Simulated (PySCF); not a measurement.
C₃H₅FO₂, SMILES C[C@H](F)C(=O)O.

Coordinates come from a PBE0-D3(BJ)/def2-SVP optimisation. One conformer was computed; it need not be the lowest.

Vertical ionisation energy (IE) and electron affinity (EA) in eV. Rows of orbital energies are one-electron estimates. Where ΔSCF, EOM or ADC give a negative EA the extra electron is unbound and the value depends on the basis.

```
level                                           IE    EA
--------------------------------------------  ----  ----
−ε(HOMO), −ε(LUMO), M06-2X/def2-TZVP (PySCF)   [?]   [?]
−ε(HOMO), −ε(LUMO), PBE/def2-TZVP (PySCF)     6.62  1.25
```

Task: Some entries are withheld; supply them. (An estimate is asked for; the answer gives what the named calculation found.)

Result: 
- −ε(HOMO), −ε(LUMO), M06-2X/def2-TZVP (PySCF), IE: 10.03
- −ε(HOMO), −ε(LUMO), M06-2X/def2-TZVP (PySCF), EA: -0.84
